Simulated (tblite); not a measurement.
Input of a run (GFN2-xTB geometry optimisation, gas phase (tblite 0.8.0)), started from a force field or distance geometry:
```
{"job": {"kind": "relax", "xc": "GFN2-xTB", "basis": "xTB"}, "charge": 0, "multiplicity": 1}
C     -1.858300     1.791000     0.596400
C     -0.885100     0.932100     0.858100
C     -0.685100    -0.416900     0.291700
C     -1.812100    -0.863000    -0.639600
C      0.385000    -1.190200     0.568600
Cl     0.550800    -2.798800    -0.100400
S      1.700600    -0.726900     1.608300
Si     3.169000     0.026700     0.237600
H     -1.891200     2.753900     1.100400
H     -2.667800     1.593000    -0.105500
H     -0.151400     1.258200     1.600800
H     -1.888600    -0.210900    -1.499200
H     -1.693000    -1.879900    -1.015700
H     -2.766100    -0.865800    -0.102900
H      4.354700     0.476700     0.994600
H      2.584900     1.176700    -0.491000
H      3.546500    -1.043900    -0.718800
```

Output (eV, eV/Å):
```
step      E/eV     max force
  0    -674.79240    1.091
  1    -674.85024    0.948
  2    -674.88217    0.358
  3    -674.89422    0.317
  4    -674.90926    0.285
  5    -674.92084    0.274
  6    -674.92781    0.169
  7    -674.93187    0.178
  8    -674.93591    0.147
  9    -674.93911    0.143
 10    -674.94139    0.116
 11    -674.94330    0.110
 12    -674.94546    0.142
 13    -674.94772    0.141
 14    -674.94929    0.087
 15    -674.95010    0.079
 16    -674.95066    0.083
 17    -674.95128    0.063
 18    -674.95196    0.071
 19    -674.95256    0.057
 20    -674.95304    0.055
 21    -674.95349    0.057
 22    -674.95391    0.053
 23    -674.95427    0.053
 24    -674.95456    0.042
 25    -674.95482    0.038
 26    -674.95509    0.051
 27    -674.95535    0.058
 28    -674.95554    0.041
 29    -674.95570    0.029
 30    -674.95586    0.034
 31    -674.95603    0.045
 32    -674.95617    0.036
 33    -674.95626    0.021
 34    -674.95632    0.023
 35    -674.95638    0.033
 36    -674.95645    0.030
 37    -674.95650    0.015
 38    -674.95654    0.015
 39    -674.95658    0.019
 40    -674.95663    0.027
 41    -674.95670    0.024
 42    -674.95677    0.021
 43    -674.95685    0.028
 44    -674.95695    0.043
 45    -674.95708    0.048
 46    -674.95723    0.034
 47    -674.95738    0.034
 48    -674.95754    0.035
 49    -674.95771    0.043
 50    -674.95786    0.040
 51    -674.95797    0.023
 52    -674.95805    0.021
 53    -674.95812    0.022
 54    -674.95820    0.027
 55    -674.95830    0.024
 56    -674.95838    0.021
 57    -674.95846    0.023
 58    -674.95854    0.032
 59    -674.95864    0.028
 60    -674.95874    0.026
 61    -674.95885    0.025
 62    -674.95894    0.026
 63    -674.95901    0.025
 64    -674.95907    0.019
 65    -674.95912    0.023
 66    -674.95919    0.028
 67    -674.95930    0.036
 68    -674.95942    0.033
 69    -674.95950    0.018
 70    -674.95955    0.017
 71    -674.95961    0.022
 72    -674.95969    0.027
 73    -674.95978    0.027
 74    -674.95988    0.025
 75    -674.95997    0.024
 76    -674.96007    0.032
 77    -674.96022    0.043
 78    -674.96041    0.048
 79    -674.96060    0.043
 80    -674.96077    0.038
 81    -674.96100    0.041
 82    -674.96135    0.051
 83    -674.96191    0.067
 84    -674.96263    0.074
 85    -674.96339    0.081
 86    -674.96338    0.159
 87    -674.96496    0.102
 88    -674.96588    0.089
 89    -674.96816    0.159
 90    -674.97031    0.094
 91    -674.97286    0.140
 92    -674.97417    0.178
 93    -674.97676    0.099
 94    -674.97861    0.089
 95    -674.98059    0.233
 96    -674.98427    0.125
 97    -674.98736    0.117
 98    -674.99476    0.157
 99    -674.99862    0.127
100    -675.00187    0.137
101    -675.00382    0.172
102    -675.00538    0.136
103    -675.00511    0.268
104    -675.00876    0.125
105    -675.00988    0.080
106    -675.01086    0.067
107    -675.01174    0.088
108    -675.01219    0.061
109    -675.01283    0.058
110    -675.01351    0.048
111    -675.01395    0.056
112    -675.01456    0.065
113    -675.01517    0.066
114    -675.01569    0.051
115    -675.01609    0.071
116    -675.01647    0.052
117    -675.01683    0.034
118    -675.01699    0.032
119    -675.01715    0.040
120    -675.01728    0.039
121    -675.01742    0.027
122    -675.01756    0.030
123    -675.01771    0.027
124    -675.01787    0.027
125    -675.01806    0.026
126    -675.01826    0.035
127    -675.01847    0.032
128    -675.01867    0.030
129    -675.01891    0.033
130    -675.01922    0.032
131    -675.01955    0.039
132    -675.01988    0.048
133    -675.02009    0.047
134    -675.02049    0.061
135    -675.02089    0.056
136    -675.02213    0.072
137    -675.02242    0.070
138    -675.02291    0.041
139    -675.02320    0.043
140    -675.02345    0.040
141    -675.02396    0.038
142    -675.02432    0.042
143    -675.02486    0.047
144    -675.02526    0.045
145    -675.02544    0.036
146    -675.02559    0.030
147    -675.02565    0.020
148    -675.02572    0.011
149    -675.02576    0.010
150    -675.02578    0.009
```

Q: Summarise the run.

A: The energy falls by 22.5 kJ/mol over 150 L-BFGS steps, the largest force on an atom goes from 1.09 to 0.009 eV/Å, and the atoms move by 0.963 Å rms after alignment. Among the bonds, C3–C4 and Si8–H17 change most and about equally (-0.029 to -0.028 Å). Bonds longer at the end by more than 0.005 Å: 4 of 16; shorter: 11. Among the angles that change most is S7–Si8–H15, from 109.2° to 99.5°. Among the dihedrals that turn most is Cl6–C5–S7–Si8, from 85° to 6°. The energy rose by more than 1e-5 eV at step 103. The first step brought 25 % of the lowering.

Q: What are the final bond lengths?

A: C1=C2 1.330 Å, C2–C3 1.451 Å, C3–C4 1.501 Å, C3=C5 1.346 Å, C5–Cl6 1.736 Å, C5–S7 1.760 Å, S7–Si8 2.168 Å, C1–H9 1.076 Å, C1–H10 1.076 Å, C2–H11 1.081 Å, C4–H12 1.089 Å, C4–H13 1.085 Å, C4–H14 1.089 Å, Si8–H15 1.455 Å, Si8–H16 1.455 Å, Si8–H17 1.455 Å. Numbering counts from 1 in the input's order; the species is `Cl/C(S[SiH3])=C(/C=C)C`.

Hardware: one thread, Arm Neoverse N1 (aarch64), shared host with 64 logical CPUs at a one-minute load of 61. Cost: 2.6 s wall.

Its lowest GFN2-xTB frequency is 12 cm⁻¹, too small to tell a flat minimum from a shallow saddle. One conformer, not necessarily the lowest.

The numbers are calculated, not measured.
